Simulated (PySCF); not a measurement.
CH₃Te (SMILES C[Te]), doublet, geometry from GFN2-xTB; PySCF with HF/3-21G (all electrons, no relativity).

Starting point, a job that works:

Input for PySCF:
```python
from pyscf import gto, scf

mol = gto.M(
    atom='''
C    -1.821513   -0.031557   -0.001758
Te    0.336193    0.005824    0.000325
H    -2.170338   -0.807471   -0.668698
H    -2.181947   -0.230236    0.997814
H    -2.200660    0.924181   -0.335441
''',
    basis='3-21g',
    charge=0,
    spin=1,
    verbose=4,
)

mf = scf.UHF(mol)
mf.kernel()
mf.analyze()
```

It converges to -6622.09605 Eh.

Edit:
```diff
 mf = scf.UHF(mol)
+mf.max_cycle = 3
 mf.kernel()
```

Problem. What does the program do after this edit?

Solution. max_cycle is too small for the SCF. The run doesn't converge: `SCF not converged.`.

Edit:
```diff
     charge=0,
-    spin=1,
+    spin=3,
 )
```

Problem. Predict the outcome of the edited job.

Solution. The spin was typed as 3, another state of the same parity. The run ends without an error, but with the wrong result: -6621.96700 Eh against -6622.09605 Eh for the correct input (81.0 kcal/mol). Signs: electrons (alpha, beta) 32, 29 in place of 31, 30; <S^2> 3.76 in place of 0.75.

Edit:
```diff
     atom='''
-C    -1.821513   -0.031557   -0.001758
-Te    0.336193    0.005824    0.000325
-H    -2.170338   -0.807471   -0.668698
-H    -2.181947   -0.230236    0.997814
-H    -2.200660    0.924181   -0.335441
+C    -1,82151326   -0.03155700   -0.00175844
+Te    0.33619276    0.00582441    0.00032455
+H    -2.17033767   -0.80747138   -0.66869850
+H    -2.18194684   -0.23023642    0.99781385
+H    -2.20065958    0.92418062   -0.33544138
 ''',
```

Problem. Predict the outcome of the edited job.

Solution. A coordinate of atom 1 has a decimal comma. PySCF reads the comma as a separator and raises no error, so the carbon lands at (-1, 82151326, -0.031557) Å, far from the other atoms (nuclear repulsion 31.26 Eh in place of 116.58 Eh). On this broken geometry the run doesn't converge: `SCF not converged.`.

Edit:
```diff
     charge=0,
-    spin=1,
+    spin=2,
 )
```

Problem. What happens when this is run?

Solution. spin was given the multiplicity 2S+1, but PySCF reads 2S. The program stops before any SCF cycle: `RuntimeError: Electron number 61 and spin 2 are not consistent`.
